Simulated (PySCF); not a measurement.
Highest harmonic wavenumber (cm⁻¹) of eight boron compounds: PBE-D3(BJ) beside B3LYP-D3(BJ), computed with PySCF for isolated molecules in the bases named; differences from unrounded values. The eight are the first of their class met in an unordered collection, after screening for sound electronic states; none was chosen by its value. Each level has its own optimised geometry.

```csv
molecule,basis,B3LYP-D3(BJ),PBE-D3(BJ),difference
"C3H9BO2, SMILES COB(C)CO",def2-SVP,3826,3717,-109
"C₃H₇BFN, SMILES C=C(B(N)F)C",def2-SVP,3710,3638,-72
"C4H7BO, SMILES C#CB(O)CC",def2-SVP,3831,3714,-117
"B(Cl)(Me)(NMe2) (C₃H₉BClN), SMILES CB(Cl)N(C)C",def2-SVP,3174,3104,-70
"C3H5BFN, SMILES [C@@H]1(C=CB1N)F",def2-SVP,3688,3616,-72
"C₂H₄BF₂N, SMILES C/N=C/B(F)F",def2-SVP,3092,3030,-62
"C4H8BN, SMILES CC1=CCB1N",def2-SVP,3684,3610,-74
"C2H8BN3, SMILES N1CCNB1N",def2-SVP,3723,3659,-65
```

PBE-D3(BJ) lies below B3LYP-D3(BJ) in 8 and above it in 0 of the eight; the mean signed difference is -80 and the largest -117 cm⁻¹.
